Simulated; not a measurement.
Gas-phase electronic energies from the program, PBE0-D4/def2-TZVP geometries. CBS: MP2 limit from def2 TZ/QZ plus the TZ coupled-cluster correction, frozen cores. This one scheme is used for every species. DFT in def2-TZVPP. Each species was taken in one conformer, which may not be the lowest.

Reaction (ligand exchange at the Al–C bond): `B[CH2][AlH2]` + `N[Si]1(Cl)CO1` → `[AlH2][NH][Si]1(Cl)CO1` + `BC`

| level | ΔE (kJ/mol) |
| --- | --- |
| PBE-D4 | -61.6 |
| PBE0-D4 | -64.5 |
| B2PLYP | -72.9 |
| PBE0 | -62.7 |
| HF/def2-TZVPP | -83.6 |
| SCS-MP2/def2-TZVPP | -76.9 |
| CCSD(T)/def2-TZVPP | -73.4 |
| CCSD/CBS(def2) | -73.0 |

(1) What does CCSD(T)/CBS give? (Estimate.)

Largest T1 diagnostic among the species: 0.012.

Results:

(1) Computed: -71.6 kJ/mol. The listed levels differ from it by 10.0, 7.1, -1.3, 8.9, -12.0, -5.3, -1.8, -1.4 kJ/mol.

In def2-TZVPP, CCSD(T) changes the Hartree–Fock value by +10.2 kJ/mol (the triples alone add +1.4 kJ/mol) and MP2 changes it by +9.5 kJ/mol. From PBE to PBE0 (25 % exact exchange), in def2-TZVPP and without D4, ΔE moves by −3.0 kJ/mol.

CCSD(T)/CBS has its own doubt, a few kJ/mol and more with outer-core shells, so smaller differences from it don't rank the levels.

Wall times of runs on species here (7 to 11 atoms): PBE-D4/def2-TZVPP single point (4 runs), 1.5 to 3 s each on 2 to 4 threads; PBE0-D4/def2-TZVP vibrational analysis (2 runs), 38 to 62 s each on 2 threads. The processor was Arm Neoverse V2 (where recorded). Some hosts were shared, so the times are rough. The program was a development build.
